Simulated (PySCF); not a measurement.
This PySCF input asks for the NMR shieldings of SMILES BrC1=CSC=C1, C4H3BrS; the geometry comes from GFN2-xTB.

```python
import basis_set_exchange as bse
import numpy as np
from pyscf import gto, dft
from pyscf.prop import nmr

atoms = """
Br    2.397264   -1.325949   -0.395748
C     0.833473   -0.300002   -0.112624
C    -0.465239   -0.862585   -0.120222
C    -1.414596    0.076998    0.108086
S    -0.743823    1.644975    0.332835
C     0.847659    1.038591    0.118379
H    -0.658200   -1.905756   -0.288736
H    -2.476577   -0.053845    0.159341
H     1.693600    1.693566    0.173511
"""
names = dict.fromkeys(["Br", "C", "S", "H"], "pcSseg-1")
basis = {el: gto.basis.parse(bse.get_basis(n, elements=[el], fmt="nwchem")) for el, n in names.items()}
mol = gto.M(atom=atoms, basis=basis, charge=0, verbose=0)
mf = dft.RKS(mol, xc="PBE0")
mf.grids.level = 2
mf.grids.alignment = dft.numint.BLKSIZE   # the property module wants whole blocks of grid points
mf.conv_tol = 1e-9
mf.kernel()

calc = nmr.RKS(mf)   # GIAO
C = mf.mo_coeff
Co = C[:, mf.mo_occ > 0]
resp = mf.gen_response(singlet=True, hermi=2)
def vind(x):   # induced exchange potential for any number of trial vectors
    d = np.einsum("pi,xij,qj->xpq", C, 2 * x.reshape(-1, C.shape[1], Co.shape[1]), Co, optimize=True)
    return np.einsum("xpq,pi,qj->xij", resp(d - d.transpose(0, 2, 1)), C, Co, optimize=True).ravel()
mo1, _ = nmr.rhf.solve_mo1(calc, with_cphf=vind)
sigma = calc.kernel(mo1)
for i, s in enumerate(sigma):   # ppm
    w = np.linalg.eigvalsh((s + s.T) / 2)
    print("%2d %-2s iso %8.1f  s11 %8.1f  s22 %8.1f  s33 %8.1f" % (i, mol.atom_pure_symbol(i), w.mean(), *w))
```

Task: What are the results?

Result: 
```
 0 Br iso   2110.6  s11   1493.0  s22   1889.1  s33   2949.8
 1 C  iso     55.3  s11    -21.8  s22     75.3  s33    112.2
 2 C  iso     52.0  s11    -28.5  s22     46.1  s33    138.5
 3 C  iso     52.9  s11    -36.9  s22     46.5  s33    149.2
 4 S  iso    269.7  s11    127.8  s22    269.1  s33    412.3
 5 C  iso     55.0  s11    -30.6  s22     58.2  s33    137.5
 6 H  iso     24.6  s11     20.3  s22     25.5  s33     27.8
 7 H  iso     24.5  s11     21.5  s22     24.7  s33     27.2
 8 H  iso     24.6  s11     20.3  s22     25.9  s33     27.6
```

These numbers come from an equivalent density-fitted implementation of the same equations, which agrees with the script to about 0.01 ppm for H and up to a few tenths of a ppm for heavy atoms, so last digits may differ.

Relativistic effects, spin–orbit coupling among them, are left out; they matter for Br and for the light atoms bonded to it.

Size and cost of the density-fitted run: 148 basis functions, 17 s wall time on 1 thread of an Arm Neoverse V1, shared host.
